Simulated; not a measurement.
Values are calculated unless marked as measured or tabulated.
Problem. The mean radii <r> (bohr) of the occupied orbitals of an atom or ion are listed with their occupations. Code: a radial shooting solver on a logarithmic mesh with Libxc functionals. Model: scalar-relativistic Kohn-Sham, PBEsol, spin-polarised, spherical densities, point nucleus.

| orbital | occ. | <r> |
|---|---|---|
| 1s down | 1 | 0.01081 |
| 1s up | 1 | 0.01081 |
| 2s up | 1 | 0.04541 |
| 2s down | 1 | 0.04541 |
| 2p up | 3 | 0.04466 |
| 2p down | 3 | 0.04466 |
| 3s up | 1 | 0.1180 |
| 3s down | 1 | 0.1180 |
| 3p up | 3 | 0.1263 |
| 3p down | 3 | 0.1263 |
| 3d up | 5 | 0.1160 |
| 3d down | 5 | 0.1160 |
| 4s up | 1 | 0.2524 |
| 4s down | 1 | 0.2524 |
| 4p up | 3 | 0.2797 |
| 4p down | 3 | 0.2797 |
| 4d up | 5 | 0.2887 |
| 4d down | 5 | 0.2887 |
| 4f up | 7 | 0.2763 |
| 4f down | 7 | 0.2763 |
| 5s up | 1 | 0.5045 |
| 5s down | 1 | 0.5045 |
| 5p up | 3 | 0.5794 |
| 5p down | 3 | 0.5794 |
| 5d up | 5 | 0.6618 |
| 5d down | 5 | 0.6616 |
| 6s up | 1 | 1.079 |
| 6s down | 1 | 1.074 |
| 6p up | 3 | 1.370 |
| 6p down | 3 | 1.360 |
| 5f up | 7 | 0.8647 |
| 5f down | 7 | 0.8593 |
| 7s up | 1 | 2.743 |
| 7s down | 1 | 2.822 |
| 6d up | 3 | 2.140 |
| 6f up | 1 | 16.63 |

Name the element and its charge. Open shells, if any, are filled with parallel spins first.

Solution. Z = 106, seaborgium, charge 0: Sg in [Rn] 5f14 6d3 7s2 6f1. The 1s radius gives Z: for a bare nucleus <r> = (2 gamma + 1)/(2Z) with gamma = sqrt(1 - (Z/c)^2), 0.0107 bohr for Z = 106, and screening makes it slightly larger (0.01081 here). The occupations add up to 106, and the charge is Z minus that.

The run behind this needed 0.67 s (wall time) on one thread (processor not recorded).
